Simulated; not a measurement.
```yaml
crystal:
  periodic: [true, true, true]
  atoms:
    - {symbol: Cu, position_ang: [0.008802, -0.141961, -2.143321]}
    - {symbol: C, position_ang: [-0.035534, -0.036446, -0.309771]}
    - {symbol: N, position_ang: [-1.051639, -0.373552, 0.542185]}
    - {symbol: C, position_ang: [-0.736581, -0.158607, 1.871715]}
    - {symbol: C, position_ang: [0.534892, 0.332996, 1.881981]}
    - {symbol: N, position_ang: [0.929241, 0.397157, 0.557511]}
    - {symbol: H, position_ang: [-1.934295, -0.737784, 0.204104]}
    - {symbol: H, position_ang: [-1.424686, -0.369210, 2.686215]}
    - {symbol: H, position_ang: [1.174222, 0.636119, 2.706934]}
    - {symbol: H, position_ang: [1.830956, 0.724732, 0.233120]}
    - {symbol: O, position_ang: [-0.058922, -0.285807, -3.910671]}
    - {symbol: H, position_ang: [0.763534, 0.012373, -4.320003]}
basis:
  gaussian: {orbitals: def2-SVPD, nuclear_model: gaussian}
hamiltonian: {xc: {name: revPBE}, dispersion: d3bjatm}
scf: {lower_state_search: off}
```

```sh
$ dft run in.yaml --threads 4 --pin off --events-out ev --progress --plain --max-ram 8704MiB
```

It prints (some lines left out):

```
Error: YAML parse error: error: line 2 column 3: crystal: missing field `lattice` (a structure is typed as `lattice` and `atoms`, a molecule's as `atoms` in Å alone, or read from a run's directory, `checkpoint`)
 --> <input>:2:3
  |
1 | crystal:
2 |   periodic: [true, true, true]
  |   ^ crystal: missing field `lattice` (a structure is typed as `lattice` and `atoms`, a molecule's as `atoms` in Å alone, or read from a run's directory, `checkpoint`)
3 |   atoms:
4 |     - {symbol: Cu, position_ang: [0.008802, -0.141961, -2.143321]}
  |
```

(1) What is wrong with this run?

Answers

(1) The species is marked periodic without a cell. The program refused the input.

The calculation behind this (12 atoms in its input) lasted 0.05 s of wall time on 4 threads of Intel Xeon Platinum 8223CL. The host was shared with other jobs. The program was a development build.
